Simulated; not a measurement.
Reactions of F₂H₅NSi₂, SMILES `N[Si](F)(F)[SiH3]`.

Program: an electronic-structure code. Geometries: PBE0-D4/def2-TZVP. ΔE: electronic, gas phase. CCSD(T)/CBS is the MP2 limit (def2-TZVPP, def2-QZVPP) plus CCSD(T) − MP2 in def2-TZVPP, frozen cores. This one scheme is used for every species. DFT in def2-TZVPP. For As, Br outer-core shells are correlated without core-valence functions, which leaves a few kJ/mol of doubt a bond. Scalar relativity is left out up to krypton. Each species was taken in one conformer, which may not be the lowest.

```
                                                                     reaction  CCSD(T)/CBS(def2) (kJ/mol)
                       `N[Si](F)(F)[SiH3]` + HBr → `F[Si](F)([SiH3])Br` + NH₃                         -29
     `N[Si](F)(F)[SiH3]` + `N[SiH](F)Br` → `F[SiH](Br)N[SiH3]` + `N[SiH](F)F`                         -66
                        `N[Si](F)(F)[SiH3]` + NH₃ → `N[Si](N)(F)[SiH3]` + H–F                          82
               `N[Si](F)(F)[SiH3]` + `NC(N)S` → `NC(S)N[SiH3]` + `N[SiH](F)F`                           ?
`N[Si](F)(F)[SiH3]` + `C1[SiH2][AsH]1` → `[SiH3][As]1C[SiH2]1` + `N[SiH](F)F`                         -54
                       `N[Si](F)(F)[SiH3]` + `BN` → `BN[SiH3]` + `N[SiH](F)F`                           ?
                        `N[Si](F)(F)[SiH3]` + CH₄ → `C[Si](F)(F)[SiH3]` + NH₃                          68
               `N[Si](F)(F)[SiH3]` + `BNC=C` → `BN([SiH3])C=C` + `N[SiH](F)F`                         -45
                         `N[Si](F)(F)[SiH3]` + H–F → `F[SiH3]` + `N[SiH](F)F`                           ?
```

(1) Fill in the missing values. (Best estimate.)

Largest T1 diagnostic: 0.013, for `BNC=C`.

Answers

(1) The program gave: `N[Si](F)(F)[SiH3]` + `NC(N)S` → `NC(S)N[SiH3]` + `N[SiH](F)F`: -61.1 kJ/mol; `N[Si](F)(F)[SiH3]` + `BN` → `BN[SiH3]` + `N[SiH](F)F`: -50.2 kJ/mol; `N[Si](F)(F)[SiH3]` + H–F → `F[SiH3]` + `N[SiH](F)F`: -137.5 kJ/mol.

Wall times of runs on species here (2 to 13 atoms): PBE0-D4/def2-TZVPP single point (20 runs), 0.15 to 4.6 s each on 2 to 4 threads, plus one NVIDIA H100 GPU for one of the runs; PBE0-D4/def2-TZVP vibrational analysis (19 runs), 1.2 s to 4.2 min each on 2 to 4 threads, plus one NVIDIA H100 GPU for one of the runs. They ran on various AMD EPYC, Arm Neoverse and Intel Xeon processors (where recorded). Some hosts and some GPUs were shared, so the times are rough. The program was a development build.
